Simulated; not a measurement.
The same ligand exchange along the group B, Al, In.

Calculated with an electronic-structure code (gas phase, PBE0-D4/def2-TZVP geometries, no zero-point term in ΔE). CCSD(T)/CBS is the MP2 limit (def2-TZVPP, def2-QZVPP) plus CCSD(T) − MP2 in def2-TZVPP, frozen cores. This one scheme is used for every species. def2 core potentials past Kr. For Br, In outer-core shells are correlated without core-valence functions, which leaves a few kJ/mol of doubt a bond. Scalar relativity is left out up to krypton.

Problem. Order these by ΔE at CCSD(T)/CBS, lowest first. (Estimate.)
A. `[CH3][Al]([Cl])[Br]` + HCl → `[Cl][Al]([Cl])[Br]` + CH₄
B. `CB(Cl)Br` + HCl → `ClB(Cl)Br` + CH₄
C. `[CH3][In]([Cl])[Br]` + HCl → `[Cl][In]([Cl])[Br]` + CH₄

Solution. A (-151.1 kJ/mol), C (-111.3 kJ/mol), B (-65.7 kJ/mol).

Largest T1 diagnostic: 0.011, for `[Cl][In]([Cl])[Br]`.

Wall times of runs on species here: PBE0-D4/def2-TZVP vibrational analysis (8 runs), 1.5 s to 3.6 min each. They ran on 2 to 4 threads (processor not recorded). Development build of the program.
